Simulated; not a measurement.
Reactions of CH₂BF₃O₂S, SMILES `OB(O)SC(F)(F)F`.

Isolated molecules relaxed with PBE0-D4/def2-TZVP; ΔE leaves out vibrations. CCSD(T)/CBS adds triple-zeta CCSD(T) − MP2 to the extrapolated MP2 energy (def2 sets, frozen cores). This one scheme is used for every species. Functionals use def2-TZVPP. B3LYP here is the variant with VWN-RPA as its local correlation; programs differ in this. Elements past krypton have def2 core potentials. For Te outer-core shells are correlated without core-valence functions, which leaves a few kJ/mol of doubt a bond. Each species was taken in one conformer, which may not be the lowest.

| reaction | CCSD/CBS(def2) (kcal/mol) | ωB97X-V (kcal/mol) | HF/CBS(def2) (kcal/mol) | B3LYP-D4 (kcal/mol) | CCSD(T)/CBS(def2) (kcal/mol) |
| --- | --- | --- | --- | --- | --- |
| `OB(O)SC(F)(F)F` + CH₃NH₂ → `CNC(F)(F)F` + `OB(O)S` | -12.6 | -12.2 | -16.6 | -11.0 | -11.7 |
| `OB(O)SC(F)(F)F` + `[SiH3][TeH]` → `OB(O)[Te][SiH3]` + `FC(F)(F)S` | 4.3 | 5.5 | 6.5 | 5.1 | 3.9 |
| `OB(O)SC(F)(F)F` + `O[SiH](Cl)Cl` → `FC(F)(F)O[SiH](Cl)Cl` + `OB(O)S` | -4.0 | -3.9 | -9.8 | -2.9 | -3.0 |
| `OB(O)SC(F)(F)F` + `O[Si](Cl)(Cl)Cl` → `OB(O)O[Si](Cl)(Cl)Cl` + `FC(F)(F)S` | -16.8 | -15.5 | -21.7 | -16.5 | -15.7 |
| `OB(O)SC(F)(F)F` + `FC(F)(F)[TeH]` → `OB(O)[Te]C(F)(F)F` + `FC(F)(F)S` | 2.0 | 2.9 | 3.5 | 2.7 | 1.8 |

Largest T1 diagnostic: 0.013, for `OB(O)[Te]C(F)(F)F`.

Wall-clock times of runs on species here (6 to 10 atoms): PBE0-D4/def2-TZVPP single point (13 runs), 0.9 to 8.5 s each on 2 to 4 threads, plus one NVIDIA H100 GPU for 4 of the runs; PBE0-D4/def2-TZVP vibrational analysis (8 runs), 25 s to 2.9 min each on 2 to 4 threads. They ran on various AMD EPYC and Intel Xeon processors (where recorded). Some hosts and some GPUs were shared, so the times are rough. The program was a development build.
